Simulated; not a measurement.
All-electron atom: No IV in [Rn] 5f13 (the NIST ground configuration). Calculated with a radial shooting solver on a logarithmic mesh with Libxc functionals: scalar-relativistic Kohn-Sham, Slater X-alpha with alpha = 0.808, spin-polarised, spherical densities, finite nucleus; open shells are filled with parallel spins first (spin-orbit coupling, left out, can overturn this in heavy ions); Fermi nuclear charge, rms radius 5.9 fm (estimated from 0.836 A^(1/3) + 0.57 fm).

Normalised radial functions P(r) = r R(r), r in bohr:

```
   r/bohr * 6s up, o 6s down, + 5f up (the largest magnitude, 1.12, reaches the edge; | marks zero, & curves that meet)
0.0004928                             + &
0.0005691                             + &
0.0006572                             + &
0.0007651                             + &
0.0008836                             + &
  0.00102                             + &
 0.001179                             +  &
 0.001361                             +  &
 0.001584                             +  &
  0.00183                             +  &
 0.002113                             +  &
 0.002441                             +   &
 0.002819                             +   &
 0.003281                             +   &
  0.00379                             +   &
 0.004377                             +   &
 0.005054                             +   &
 0.005884                             +  &
 0.006795                             +  &
 0.007848                             +  &
 0.009063                             + &
  0.01047                             +&
  0.01219                             &
  0.01407                            &+
  0.01625                           & +
  0.01877                          &  +
  0.02168                         &   +
  0.02524                        &    +
  0.02914                       &     +
  0.03366                        &    +
  0.03887                         &   |+
  0.04489                          &  |+
  0.05226                             & +
  0.06036                             | &
   0.0697                             |  + &
   0.0805                             |    + &
  0.09297                             |     + &
   0.1082                             |     & +
    0.125                             |  &      +
   0.1444                           & |           +
   0.1667                      &      |             +
   0.1925                   &         |             +
   0.2241                   &         |            +
   0.2589                      &      |          +
   0.2989                             &      +
   0.3452                             |+      &
   0.3987                       +     |            &
   0.4642                +            |              &
   0.5361          +                  |          &
   0.6191     +                       | &
    0.715   +                &        |
   0.8323   +      &                  |
   0.9613    &+                       |
     1.11  &     +                    |
    1.282    &      +                 |
    1.481         &     +             |
    1.724               &   +         |
    1.991                     &+      |
    2.299                        &    |
    2.655                          +& |
    3.066                           +&|
     3.57                            +&
    4.123                             &
    4.761                             &
```

6s up: eigenvalue -96.675 eV, 5 radial nodes at r = 0.0126, 0.0532, 0.137, 0.300, 0.635 bohr, <r> = 1.18 bohr, 90 % of the charge inside 1.68 bohr. 6s down: eigenvalue -95.979 eV, 5 radial nodes at r = 0.0126, 0.0532, 0.137, 0.300, 0.635 bohr, <r> = 1.19 bohr, 90 % of the charge inside 1.68 bohr. 5f up: eigenvalue -39.670 eV, 1 radial node at r = 0.354 bohr, <r> = 0.986 bohr, 90 % of the charge inside 1.55 bohr.

Time and hardware: the run behind this took 0.26 s of wall time on one thread (processor not recorded).
